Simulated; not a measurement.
Reactions of C₈H₁₀O₂S (`CS(=O)(=O)Cc1ccccc1`).

Gas-phase electronic energies from the program, PBE0-D4/def2-TZVP geometries. CCSD(T)/CBS adds triple-zeta CCSD(T) − MP2 to the extrapolated MP2 energy (def2 sets, frozen cores). This one scheme is used for every species, atoms too. Functionals use def2-TZVPP. Open shells (•) are unrestricted, without spin–orbit coupling. Spin–orbit coupling would lower the free atoms: a little for C, O, S. Bonds to Br are less sure, by a few kJ/mol each and by 10 to 20 or more in all where they break to atoms, as the def2 sets lack core-valence functions. Scalar relativity is left out up to krypton. Each species was taken in one conformer, which may not be the lowest.

```csv
reaction,CCSD(T)/CBS(def2) (kcal/mol)
`CS(=O)(=O)Cc1ccccc1` + H₂O → phenol + `CS(C)(=O)=O`,10.1
`CS(=O)(=O)Cc1ccccc1` → 8 C• + 10 H• + 2 O• + S•,2214.7
`CS(=O)(=O)Cc1ccccc1` + ethylene → `C=CCS(C)(=O)=O` + benzene,0.3
`CS(=O)(=O)Cc1ccccc1` → `[CH2]` (triplet) + `CS(=O)(=O)c1ccccc1`,107.5
`CS(=O)(=O)Cc1ccccc1` + HBr → `Brc1ccccc1` + `CS(C)(=O)=O`,?
`CS(=O)(=O)Cc1ccccc1` + H₂ → `CS(C)(=O)=O` + benzene,?
```

Question: Fill in the missing values. (Estimate.)

Answer: The calculation gave: `CS(=O)(=O)Cc1ccccc1` + HBr → `Brc1ccccc1` + `CS(C)(=O)=O`: +6.4 kcal/mol; `CS(=O)(=O)Cc1ccccc1` + H₂ → `CS(C)(=O)=O` + benzene: -10.3 kcal/mol.

Largest T1 diagnostic: 0.015, for `CS(C)(=O)=O`.

Wall-clock times of runs on species here (2 to 21 atoms): PBE0-D4/def2-TZVPP single point (12 runs), 0.05 to 11 s each on 2 to 4 threads, plus one NVIDIA H100 GPU for 5 of the runs; PBE0-D4/def2-TZVP vibrational analysis (9 runs), 0.15 s to 2.8 min each on 2 to 4 threads, plus one NVIDIA H100 GPU for 3 of the runs. They ran on AMD EPYC 7R13 or Arm Neoverse V1 (where recorded). Some hosts and some GPUs were shared with other jobs. The program was a development build.
